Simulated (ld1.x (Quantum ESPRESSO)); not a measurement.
**Plane-wave convergence, ultrasoft potential for H**

hydrogen, ultrasoft, made with ld1.x (Quantum ESPRESSO) 7.5 (PBEsol, non-relativistic). Core none, reference 1s0.75 (charge +0.25). Waves: 1s (bound): rcut 1.20, rcutus 1.40 bohr; 1s channel at 1.35 Ry: rcut 1.20, rcutus 1.40 bohr; 2p channel at 0.2 Ry: rcut 1.15, rcutus 1.45 bohr. Local part: all-electron potential smoothed inside 1.40 bohr (lloc = -1). Core correction: none. Augmentation charge: PSQ, radius 1.25 bohr.

The pseudo-atom Hamiltonian at the reference potential is diagonalised in spherical Bessel functions j_l(qr) that vanish at 20 bohr, with q² up to the cutoff. All-electron valence levels (Ry): 1s -0.6823.

Task: How do the lowest levels (Ry) of each channel move with the cutoff, and are there ghosts?

Result:

```
cutoff (Ry)     s #1     s #2     p #1    p #2    d #1    f #1    f #2  Σ f·Δε (mRy)
          8  -0.6540  -0.0487  -0.0324  0.0439  0.0360  0.0819  0.2152          21.2
         10  -0.6660  -0.0496  -0.0325  0.0439  0.0360  0.0819  0.2152          12.2
         12  -0.6734  -0.0502  -0.0325  0.0439  0.0360  0.0819  0.2152           6.6
         15  -0.6778  -0.0505  -0.0325  0.0438  0.0360  0.0819  0.2152           3.3
         18  -0.6809  -0.0508  -0.0325  0.0438  0.0360  0.0819  0.2152           1.0
         21  -0.6817  -0.0509  -0.0325  0.0438  0.0360  0.0819  0.2152           0.4
         25  -0.6821  -0.0509  -0.0325  0.0438  0.0360  0.0819  0.2152           0.1
        400  -0.6822  -0.0509  -0.0325  0.0438  0.0360  0.0819  0.2152           0.0
```

Result: no extra level below or beside the all-electron valence levels (s, p, d, f tested); 10 mRy is reached at 12 Ry and 1 mRy at 18 Ry.

Cost: the calculation behind this took 0.45 s of wall time on one thread (processor not recorded).
